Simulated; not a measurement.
Computed with an electronic-structure code on PBE0-D4/def2-TZVP structures; ΔE is electronic, products minus reactants. CCSD(T)/CBS adds triple-zeta CCSD(T) − MP2 to the extrapolated MP2 energy (def2 sets, frozen cores). This one scheme is used for every species. Functionals use def2-TZVPP. B3LYP here is the variant with VWN-RPA as its local correlation; programs differ in this. Elements past krypton have def2 core potentials. For Sb outer-core shells are correlated without core-valence functions, which leaves a few kJ/mol of doubt a bond. One conformer a species, not always the lowest.

`O=C(O)C[SiH3]` + `[OH][SbH2]` → `[SiH3]C[O][SbH2]` + `O=CO`  (substitution at a C–C bond)

```csv
level,ΔE (kcal/mol),difference from CCSD(T)/CBS
PBE-D4,21.3,-2.0
r2SCAN-D4,23.4,0.1
PBE0-D4,23.0,-0.3
B3LYP-D4,20.9,-2.4
ωB97X-V,23.0,-0.3
ωB97M-V,23.5,0.2
B2PLYP,22.5,-0.8
PBE,21.9,-1.4
r2SCAN,23.5,0.2
PBE0,23.6,0.3
B3LYP,21.9,-1.4
HF/def2-TZVPP,23.7,0.4
MP2/def2-TZVPP,23.8,0.5
SCS-MP2/def2-TZVPP,22.8,-0.5
CCSD/def2-TZVPP,23.3,0.0
CCSD(T)/def2-TZVPP,22.9,-0.4
HF/def2-QZVPP,23.7,0.4
MP2/def2-QZVPP,24.0,0.7
SCS-MP2/def2-QZVPP,23.0,-0.3
HF/CBS(def2),23.7,0.4
MP2/CBS(def2),24.2,0.9
CCSD/CBS(def2),23.7,0.4
CCSD(T)/CBS,23.3,0
```

Largest T1 diagnostic among the species: 0.016.

The D4 term adds −1.1 kcal/mol with B3LYP and −0.6 kcal/mol with PBE0; it sums over pairs of atoms, weighted by their polarisabilities, and B3LYP, whose exchange is more repulsive, gets the larger term. From PBE to PBE0 (25 % exact exchange), in def2-TZVPP and without D4, ΔE moves by +1.7 kcal/mol.

CCSD(T)/CBS has its own doubt, a few kJ/mol and more with outer-core shells, so smaller differences from it don't rank the levels.

Wall-clock times of runs on species here (5 to 11 atoms): PBE-D4/def2-TZVPP single point (4 runs), 1.2 to 2.9 s each on 2 to 4 threads; wB97X-V/def2-TZVPP single point (4 runs), 3.2 to 9 s each on 2 to 4 threads; PBE0-D4/def2-TZVP relaxation (4 runs), 8.5 s to 2.2 min each on 2 to 4 threads; CCSD(T)/def2-QZVPP single point, 8 min on 2 threads. They ran on various AMD EPYC, Arm Neoverse and Intel Xeon processors. The hosts were shared with other jobs. The program was a development build.
